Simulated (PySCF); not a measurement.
Steps of a relaxation of Pm(CH3)3

Pm(CH3)3 (singlet in the valence; each metal's 4f electrons, 4 of them, lie in its core potential, out of spins and levels; a saddle point, relaxed within its symmetry). PySCF 2.14.0, RKS BP86, Pm lcecp-1-SVP with ECP50, C def2-SVP, H def2-SVP; non-relativistic Hamiltonian with scalar-relativistic core potentials where named; density fitting; no spin-orbit coupling. Origin of the start: template. Columns: position (Å) and force (eV/Å). Energies are counted from the last step; some of the 12 steps are shown. Forces carry noise of the integration grid, about 0.01 to 0.03 eV/Å.

Run from Python with OMP_NUM_THREADS=2. Where DIIS fails, smearing, a level shift and second-order steps follow.
It took 68 s on 2 threads of Arm Neoverse V1 (shared host), from the converged density of the start.

```xyz
13
step 0  E = 0.191 eV
Pm    0.0000    0.0000    0.0000     0.00    0.00    0.00
C     2.4985    0.0000    0.0000    -1.62   -0.12    0.00
H     2.8618    0.5138   -0.8900     0.48    0.40   -0.58
H     2.8618    0.5138    0.8900     0.48    0.40    0.58
H     2.8618   -1.0277    0.0000     0.47   -0.69    0.00
C    -1.2492    2.1638    0.0000     0.92   -1.34    0.00
H    -1.8759    2.2215   -0.8900    -0.58    0.21   -0.58
H    -1.8759    2.2215    0.8900    -0.58    0.21    0.58
H    -0.5409    2.9922    0.0000     0.36    0.75    0.00
C    -1.2493   -2.1638    0.0000     0.70    1.46    0.00
H    -0.9859   -2.7353   -0.8900     0.11   -0.61   -0.58
H    -0.9859   -2.7353    0.8900     0.11   -0.61    0.58
H    -2.3209   -1.9645    0.0000    -0.83   -0.06    0.00
```

```xyz
13
step 4  E = 0.001 eV
Pm    0.0000    0.0000    0.0000     0.00    0.00    0.00
C     2.4561   -0.0097    0.0000     0.03   -0.02    0.00
H     2.8941    0.5177   -0.8848     0.00    0.00    0.00
H     2.8941    0.5177    0.8848     0.00    0.00    0.00
H     2.9078   -1.0319    0.0000     0.02    0.00    0.00
C    -1.2196    2.1319    0.0000     0.00    0.04    0.00
H    -1.8954    2.2476   -0.8848     0.00   -0.01    0.00
H    -1.8954    2.2476    0.8848     0.00   -0.01    0.00
H    -0.5603    3.0342    0.0000    -0.01    0.01    0.00
C    -1.2365   -2.1221    0.0000    -0.04   -0.02    0.00
H    -0.9988   -2.7652   -0.8848     0.01    0.00    0.00
H    -0.9988   -2.7652    0.8848     0.01    0.00    0.00
H    -2.3475   -2.0023    0.0000     0.00   -0.02    0.00
```

```xyz
13
step 7  E = 0.000 eV
Pm    0.0000    0.0000    0.0000     0.00    0.00    0.00
C     2.4629   -0.0167    0.0000    -0.02   -0.01    0.00
H     2.8946    0.5168   -0.8844    -0.01    0.00   -0.01
H     2.8946    0.5168    0.8844    -0.01    0.00    0.01
H     2.9295   -1.0318    0.0000     0.00    0.00    0.00
C    -1.2170    2.1413    0.0000     0.01   -0.01    0.00
H    -1.8949    2.2484   -0.8844     0.00   -0.01   -0.01
H    -1.8949    2.2484    0.8844     0.00   -0.01    0.01
H    -0.5712    3.0529    0.0000     0.00    0.00    0.00
C    -1.2459   -2.1246    0.0000     0.00    0.02    0.00
H    -0.9998   -2.7652   -0.8844     0.01    0.00   -0.01
H    -0.9998   -2.7652    0.8844     0.01    0.00    0.01
H    -2.3583   -2.0211    0.0000     0.00    0.00    0.00
```

Problem. Where does the relaxation end?

Solution. It converges at step 11 in C3h:
```xyz
13
step 11  E = 0
Pm    0.0000    0.0000    0.0000
C     2.4596   -0.0245    0.0000
H     2.8822    0.5165   -0.8849
H     2.8822    0.5165    0.8849
H     2.9403   -1.0328    0.0000
C    -1.2086    2.1423    0.0000
H    -1.8884    2.2379   -0.8849
H    -1.8884    2.2379    0.8849
H    -0.5757    3.0627    0.0000
C    -1.2510   -2.1179    0.0000
H    -0.9938   -2.7543   -0.8849
H    -0.9938   -2.7543    0.8849
H    -2.3645   -2.0300    0.0000
```

Problem. How did the contacts change?

Solution. 
| contact | start (Å) | end (Å) |
| --- | --- | --- |
| Pm1–C2 (CH3) | 2.499 | 2.460 |
| Pm1–C6 (CH3) | 2.499 | 2.460 |
| Pm1–C10 (CH3) | 2.499 | 2.460 |


An lcecp potential fixes the number of 4f electrons, so in runs with it no electron can move into or out of that shell.
